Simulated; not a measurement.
Rh+, 44 electrons, occupied as [Ar] 3d10 4s2 4p5 4d8 5s1 (not the ground configuration). All-electron calculation, Dirac Kohn-Sham, LDA (Slater exchange, Perdew-Wang correlation), spin-unpolarised, spherical densities, finite nucleus; open shells are shared between the two j in proportion to 2j + 1; Fermi nuclear charge, rms radius 4.4945 fm. Program: a radial shooting solver on a logarithmic mesh with Libxc functionals.

X-ray form factor f0, the Fourier transform of the density (f0(0) = 44):

sin(theta)/lambda (1/angstrom)  f0 (electrons)
0.05                                    43.264
0.1                                     41.306
0.15                                    38.666
0.2                                     35.830
0.25                                    33.088
0.3                                     30.573
0.4                                     26.378
0.5                                     23.222
0.6                                     20.843
0.8                                     17.321
1                                       14.420
1.25                                    11.288
1.5                                      8.901
2                                        6.283

Time and hardware: the run behind this took 0.12 s of wall time on one thread (processor not recorded).
